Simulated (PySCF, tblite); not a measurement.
Species: CH8B3PS.
SMILES: `BSBCBP`

Jobs on this species (14 atoms, 60 electrons) with PySCF (density fitting) and tblite. Hardware of each: an AMD EPYC 9B45 with one thread, no GPU (shared host). Times come from a shared host and carry two figures at best.

```tsv
level and settings	work	basis functions	SCF cycles	wall time
PBE0/pcSseg-1	shieldings, charges and field gradients, density and orbital grids written	156	?	?
GFN2-xTB	L-BFGS relaxation	–	–	–
CAM-B3LYP/def2-SVPD	8 singlets by full TDDFT, 3 Tamm–Dancoff triplets, polarisability	195	12	19 s
```

Question: Fill in the missing figures.

Answer: 
- PBE0/pcSseg-1; shieldings, charges and field gradients, density and orbital grids written: 15 s, 12 SCF cycles

***

Species: C₈H₁₆N₂.
SMILES: `C/C=N/N=C(/C)C(C)(C)C`

Jobs on this species (26 atoms, 78 electrons) with PySCF (density fitting) and tblite. Hardware of each: one thread of an Arm Neoverse V1, no GPU (shared host). The host was shared with other jobs, so the times are rough.

| level and settings | work | basis functions | SCF cycles | wall time |
| --- | --- | --- | --- | --- |
| GFN2-xTB | L-BFGS relaxation | – | – | – |
| GFN2-xTB | Hessian by finite differences | – | – | – |
| PBE0/pcSseg-1 | shieldings, charges and field gradients, density and orbital grids written | 250 | 14 | 73 s |

Q: Fill in the missing figures.

A: 

***

C4H12PSi2 (doublet state).
SMILES with atom numbers: `[CH2:1]=[CH:2][C@H:3]([CH3:4])[SiH2:5][SiH:6][PH2:7]` (hydrogens: H8, H9 on C1; H10 on C2; H11 on C3; H12, H13, H14 on C4; H15, H16 on Si5; H17 on Si6; H18, H19 on P7)

Jobs on this species (19 atoms, 79 electrons) with PySCF (density fitting) and tblite. Hardware of each: AMD EPYC, one thread, no GPU, on a shared host. The host was shared with other jobs, so the times are rough.

```tsv
level and settings	work	basis functions	SCF cycles	wall time
GFN2-xTB	L-BFGS relaxation	–	–	–
UKS B3LYP, pcH-1 on C H P Si, non-relativistic, mean-field spin-orbit, GIAO	unrestricted SCF, g, hyperfine, density and orbital grids written	325	12	4.6 min
GFN2-xTB	Hessian by finite differences	–	–	–
```

Fill in the missing figures.

***

Species: C6H7BF3NS.
SMILES: `FC(F)(F)S[BH2-][n+]1ccccc1`

Jobs on this species (19 atoms, 98 electrons) with PySCF (density fitting) and tblite. Hardware of each: one thread, Arm Neoverse N1 (aarch64), shared host. The host was shared with other jobs, so the times are rough.

| level and settings | work | basis functions | SCF cycles | wall time |
| --- | --- | --- | --- | --- |
| PBE0/pcSseg-1 | shieldings, ring-centre shieldings, charges and field gradients | 246 | ? | ? |
| GFN2-xTB | Hessian by finite differences | – | – | – |
| GFN2-xTB | L-BFGS relaxation | – | – | – |

Task: Fill in the missing figures.

Result: 
- PBE0/pcSseg-1; shieldings, ring-centre shieldings, charges and field gradients: 1.9 min, 14 SCF cycles
